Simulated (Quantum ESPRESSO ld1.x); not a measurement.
Q: Species: Cm. Configuration: [Rn] 5f7 6d1 7s2. Calculated with ld1.x of Quantum ESPRESSO 7.5: Dirac Kohn-Sham, PBE, spin-unpolarised, spherical densities, point nucleus; open shells fill j = l - 1/2 first. Some entries of the table are withheld. Estimate them.

| orbital | occ. | eigenvalue (eV) | <r> (bohr) | <r^2> (bohr^2) |
|---|---|---|---|---|
| 1s1/2 | 2 | -128642 | 0.01278 | (1) |
| 2s1/2 | 2 | -24421.1 | 0.05281 | 0.003379 |
| 2p1/2 | 2 | -23569.8 | (2) | 0.002308 |
| 2p3/2 | 4 | -18825.1 | (3) | 0.003469 |
| 3s1/2 | 2 | (4) | 0.1378 | 0.02191 |
| 3p1/2 | 2 | -5864.94 | 0.1292 | 0.01961 |
| 3p3/2 | 4 | -4759.33 | 0.1486 | 0.02568 |
| 3d3/2 | 4 | (5) | 0.1278 | 0.01916 |
| 3d5/2 | 6 | (6) | 0.1334 | 0.02076 |
| 4s1/2 | 2 | -1633.84 | 0.2984 | 0.1007 |
| 4p1/2 | 2 | -1458.58 | 0.2961 | 0.09996 |
| 4p3/2 | 4 | -1164.14 | 0.3337 | 0.1265 |
| 4d3/2 | 4 | -889.636 | 0.3287 | 0.1245 |
| 4d5/2 | 6 | -836.362 | 0.3397 | 0.1327 |
| 4f5/2 | 6 | -474.959 | 0.3250 | 0.1232 |
| 4f7/2 | 8 | -460.576 | 0.3304 | 0.1271 |
| 5s1/2 | 2 | -371.526 | 0.6137 | 0.4211 |
| 5p1/2 | 2 | -301.424 | 0.6353 | 0.4533 |
| 5p3/2 | 4 | -228.170 | 0.7150 | 0.5739 |
| 5d3/2 | 4 | -126.219 | 0.7900 | 0.7087 |
| 5d5/2 | 6 | -115.298 | 0.8176 | 0.7593 |
| 6s1/2 | 2 | -55.2884 | 1.348 | 2.033 |
| 6p1/2 | 2 | (7) | 1.505 | 2.549 |
| 6p3/2 | 4 | (8) | 1.763 | 3.510 |
| 5f5/2 | 6 | (9) | 1.223 | 1.852 |
| 5f7/2 | 1 | (10) | 1.266 | 2.003 |
| 7s1/2 | 2 | -4.4467 | 3.850 | 16.83 |
| 6d3/2 | 1 | -2.2303 | 3.088 | 11.67 |
| 6d5/2 | 0 | -1.6783 | 3.387 | 14.16 |

A: 
(1) 1s1/2 <r^2> (bohr^2): 0.0002309
(2) 2p1/2 <r> (bohr): 0.04253
(3) 2p3/2 <r> (bohr): 0.05334
(4) 3s1/2 eigenvalue (eV): -6249.95
(5) 3d3/2 eigenvalue (eV): -4164.13
(6) 3d5/2 eigenvalue (eV): -3945.69
(7) 6p1/2 eigenvalue (eV): -34.6370
(8) 6p3/2 eigenvalue (eV): -22.8391
(9) 5f5/2 eigenvalue (eV): -6.8931
(10) 5f7/2 eigenvalue (eV): -5.5144

Run time: the run behind this needed 1.2 s of wall time on one thread (processor not recorded).
